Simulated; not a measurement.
Calculated with an electronic-structure code (gas phase, PBE0-D4/def2-TZVP geometries, no zero-point term in ΔE). CCSD(T)/CBS is the MP2 limit (def2-TZVPP, def2-QZVPP) plus CCSD(T) − MP2 in def2-TZVPP, frozen cores. Functionals use def2-TZVPP. B3LYP here is the variant with VWN-RPA as its local correlation; programs differ in this. Elements past krypton have def2 core potentials. For In outer-core shells are correlated without core-valence functions, which leaves a few kJ/mol of doubt a bond. One conformer a species, not always the lowest.

Reaction (substitution at a C–C bond): `CC(C)CC(C)C(C)C` + `[NH2][InH][Cl]` → `CC(C)[NH][InH][Cl]` + `CCCC(C)C`

| level | ΔE (kcal/mol) |
| --- | --- |
| B3LYP-D4 | 2.3 |
| B2PLYP | 2.0 |

**Question.** What does CCSD(T)/CBS give? (Estimate.)

**Answer.** The calculation gave: +3.4 kcal/mol. The listed levels differ from it by -1.1, -1.4 kcal/mol.

Largest T1 diagnostic among the species: 0.014.

In def2-TZVPP, CCSD(T) changes the Hartree–Fock value by +3.1 kcal/mol (the triples alone add +0.3 kcal/mol) and MP2 changes it by +3.7 kcal/mol. The D4 term adds +1.7 kcal/mol with B3LYP and +1.2 kcal/mol with PBE0; it sums over pairs of atoms, weighted by their polarisabilities, and B3LYP, whose exchange is more repulsive, gets the larger term. From PBE to PBE0 (25 % exact exchange), in def2-TZVPP and without D4, ΔE moves by +0.7 kcal/mol.

CCSD(T)/CBS has its own doubt, a few kJ/mol and more with outer-core shells, so smaller differences from it don't rank the levels.

Wall-clock times of runs on species here (6 to 29 atoms): B3LYP-D4/def2-TZVPP single point (4 runs), 7 to 10 s each on 2 to 4 threads, plus one NVIDIA H100 GPU for 3 of the runs; PBE0-D4/def2-TZVP vibrational analysis, 2.1 min on 2 threads. The processor was AMD EPYC 7R13 (where recorded). Some hosts and some GPUs were shared, and the program was a development build.
